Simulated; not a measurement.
Species: CS2, net charge 0, singlet state. 
Geometry from a B3LYP-D3(BJ)/def2-TZVP optimisation:
SMILES: [S+]#C[S-]
```xyz
3

S      0.0000     0.0000    -1.5527
C      0.0000     0.0000     0.0000
S      0.0000     0.0000     1.5527
```

Wanted: vertical electron affinity (to the doublet state of charge -1; a negative value means that the extra electron is unbound and the number depends on the basis; each state is the SCF solution reached for its spin), in eV. Correlated levels leave the core frozen; radicals and triplets are spin-unrestricted; no spin-orbit term is included. Non-relativistic. Rows without aug- sets lack part of the diffuse shells that anions need, so they hang on the basis. 

```json
[
 {"level": "SVWN5/def2-TZVPD", "program": "unnamed code", "vertical electron affinity (eV)": "(withheld)"},
 {"level": "PBE/def2-TZVPD", "program": "unnamed code", "vertical electron affinity (eV)": "0.00"},
 {"level": "r2SCAN/def2-TZVPD", "program": "unnamed code", "vertical electron affinity (eV)": "0.05"},
 {"level": "B3LYP/def2-TZVPD", "program": "unnamed code", "vertical electron affinity (eV)": "0.13"},
 {"level": "PBE0/def2-TZVPD", "program": "unnamed code", "vertical electron affinity (eV)": "0.14"},
 {"level": "BHLYP/def2-TZVPD", "program": "unnamed code", "vertical electron affinity (eV)": "0.17"},
 {"level": "CAM-B3LYP/def2-TZVPD", "program": "unnamed code", "vertical electron affinity (eV)": "(withheld)"},
 {"level": "wB97M-V/def2-TZVPD", "program": "unnamed code", "vertical electron affinity (eV)": "0.05"},
 {"level": "wB97X-V/def2-TZVPD", "program": "unnamed code", "vertical electron affinity (eV)": "(withheld)"},
 {"level": "wB97X/def2-TZVPD", "program": "unnamed code", "vertical electron affinity (eV)": "0.19"},
 {"level": "CCSD/aug-cc-pV(D+d)Z", "program": "unnamed code", "vertical electron affinity (eV)": "-0.17"},
 {"level": "CCSD/aug-cc-pV(T+d)Z", "program": "unnamed code", "vertical electron affinity (eV)": "0.01"},
 {"level": "CCSD(T)/aug-cc-pV(D+d)Z", "program": "unnamed code", "vertical electron affinity (eV)": "(withheld)"},
 {"level": "CCSD(T)/aug-cc-pV(T+d)Z", "program": "unnamed code", "vertical electron affinity (eV)": "-0.10"}
]
```

### Question
Some entries are withheld; supply them.

### Answer

- SVWN5/def2-TZVPD, vertical electron affinity (eV): 0.08
- CAM-B3LYP/def2-TZVPD, vertical electron affinity (eV): 0.23
- wB97X-V/def2-TZVPD, vertical electron affinity (eV): 0.15
- CCSD(T)/aug-cc-pV(D+d)Z, vertical electron affinity (eV): -0.30
